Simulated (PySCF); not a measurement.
A mixed set of molecules. Computed with PySCF, TDDFT CAM-B3LYP/def2-SVPD, vertical, gas phase, core orbitals frozen in the response. Geometries: GFN2-xTB; one conformer of each isolated species. Triplets are in the Tamm–Dancoff approximation. 'Strongest' means the level of largest summed f among the lowest 8 singlets; it needn't be the same kind of state in each. Ions are computed without counter-ions or solvent.

Question: Rank by computed lowest singlet excitation energy, highest first.
A. `C#CC[PH+]1CC=CC1`
B. `CN[Si@@H](O)N(C)C`
C. `CCN[Si@@H](N)OC`
D. `CNC[Si@@H](N)OC`
E. `O=C(C)c1ocpc1[SiH3]`
F. `CPC1CC1`
G. `N#CC#C[C@@H](Cl)C(F)(F)F`
H. `FC[SiH2][PH3+]`

Answer: H (6.98 eV), F (6.51 eV), A (6.38 eV), C (6.21 eV), B (5.96 eV), D (5.35 eV), G (4.98 eV), E (4.09 eV).

| SMILES | S1 (eV) | α (au) | LUMO (eV) | first f ≥ 0.01 (nm) | f (strongest) | S1 mainly |
| --- | --- | --- | --- | --- | --- | --- |
| FC[SiH2][PH3+] | 6.98 | 58.9 | -4.79 | 152 | 0.16 | H→L (93%) |
| CPC1CC1 | 6.51 | 72.3 | 1.33 | 191 | 0.12 | H→L (87%) |
| C#CC[PH+]1CC=CC1 | 6.38 | 91.2 | -3.26 | 185 | 0.08 | H-2→L (32%) |
| CCN[Si@@H](N)OC | 6.21 | 81.8 | 1.20 | 200 | 0.06 | H→L (72%) |
| CN[Si@@H](O)N(C)C | 5.96 | 82.0 | 1.13 | 208 | 0.04 | H→L (60%) |
| CNC[Si@@H](N)OC | 5.35 | 82.5 | 0.98 | 192 | 0.05 | H→L (76%) |
| N#CC#C[C@@H](Cl)C(F)(F)F | 4.98 | 82.8 | -1.44 | 235 | 0.59 | H-1→L (78%) |
| CC(=O)c1ocpc1[SiH3] | 4.09 | 113.9 | -1.13 | 264 | 0.24 | H-1→L (83%) |

H and L stand for HOMO and LUMO.

Mean S1 by what the SMILES shows (count): single bonds only 6.20 eV (5); a double or triple bond but no aromatic ring 5.68 eV (2).

- `FC[SiH2][PH3+]`: Löwdin shares by element: HOMO fluorine 30%, carbon 30%, silicon 21%, hydrogen 4% or more; LUMO silicon 40%, phosphorus 18%, hydrogen 16% or more (atoms not listed hold the other 27%).
- `CPC1CC1`: Löwdin shares by element: HOMO phosphorus 62%, carbon 22% or more, hydrogen 7% or more; LUMO carbon 26% or more, hydrogen 18% or more, phosphorus 15% (atoms not listed hold the other 40%).
- `C#CC[PH+]1CC=CC1`: Löwdin shares by element: HOMO carbon 76% or more (atoms not listed hold the other 24%); LUMO phosphorus 29%, carbon 27% or more (atoms not listed hold the other 44%).
- `CCN[Si@@H](N)OC`: Löwdin shares by element: HOMO nitrogen 57% or more, carbon 18% or more, silicon 9% (atoms not listed hold the other 16%); LUMO hydrogen 34% or more, silicon 29% (atoms not listed hold the other 37%).
- `CN[Si@@H](O)N(C)C`: Löwdin shares by element: HOMO nitrogen 54% or more, carbon 17% or more, silicon 6% (atoms not listed hold the other 24%); LUMO silicon 18%, oxygen 14%, carbon 12% or more, hydrogen 8% or more (atoms not listed hold the other 48%).
- `CNC[Si@@H](N)OC`: Löwdin shares by element: HOMO nitrogen 49% or more, carbon 22% or more, silicon 8% (atoms not listed hold the other 21%); LUMO hydrogen 24% or more, silicon 19%, nitrogen 9% or more (atoms not listed hold the other 48%).
- `N#CC#C[C@@H](Cl)C(F)(F)F`: Löwdin shares by element: HOMO carbon 50% or more, nitrogen 19%, chlorine 16% (atoms not listed hold the other 15%); LUMO carbon 36% or more, chlorine 21%, nitrogen 15% (atoms not listed hold the other 28%).
- `CC(=O)c1ocpc1[SiH3]`: Löwdin shares by element: HOMO carbon 47% or more, phosphorus 26%, oxygen 9% or more (atoms not listed hold the other 19%); LUMO carbon 44% or more, oxygen 18% or more (atoms not listed hold the other 38%).

Time and hardware: 8 timed runs behind this (TDDFT CAM-B3LYP/def2-SVPD; inputs of 11 to 19 atoms) took 22 s to 3.1 min of wall time each (median 79 s), on one thread of various Arm Neoverse processors (where recorded). Some hosts were shared with other jobs.
